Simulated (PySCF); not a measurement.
C₄H₁₀O, SMILES C(C)(C)(C)O (GFN2-xTB optimised geometry):

```
15

C     -0.585    -0.810    -1.256
C     -0.059    -0.105     0.000
C     -0.585    -0.811     1.256
C     -0.480     1.364     0.000
O      1.361    -0.105     0.000
H     -1.669    -0.757    -1.295
H     -0.177    -0.335    -2.145
H     -0.289    -1.859    -1.258
H     -0.177    -0.336     2.145
H     -1.669    -0.757     1.295
H     -0.289    -1.859     1.258
H     -1.562     1.451     0.000
H     -0.080     1.859    -0.881
H     -0.080     1.859     0.881
H      1.669    -1.018     0.000
```

Level of theory: PySCF 2.14.0 with CAM-B3LYP/def2-TZVP.

**Question.** What are the frontier orbital energies and the dipole moment?

**Answer.** HOMO-2 -11.29 eV, HOMO-1 -10.39 eV, HOMO -9.20 eV, LUMO 1.57 eV, LUMO+1 2.86 eV; dipole moment 1.57 D.

On the same geometry PBE/def2-TZVP (PySCF) gives HOMO-2 -8.29 eV, HOMO-1 -7.47 eV, HOMO -6.07 eV, LUMO 0.01 eV, LUMO+1 1.25 eV; dipole moment 1.43 D.

Meta-Löwdin charges at CAM-B3LYP/def2-TZVP: C1 -0.35, C2 0.28, C3 -0.35, C4 -0.34, O5 -0.56, H6 0.11, H7 0.11, H8 0.10, H9 0.11, H10 0.11, H11 0.10, H12 0.11, H13 0.11, H14 0.11, H15 0.33.
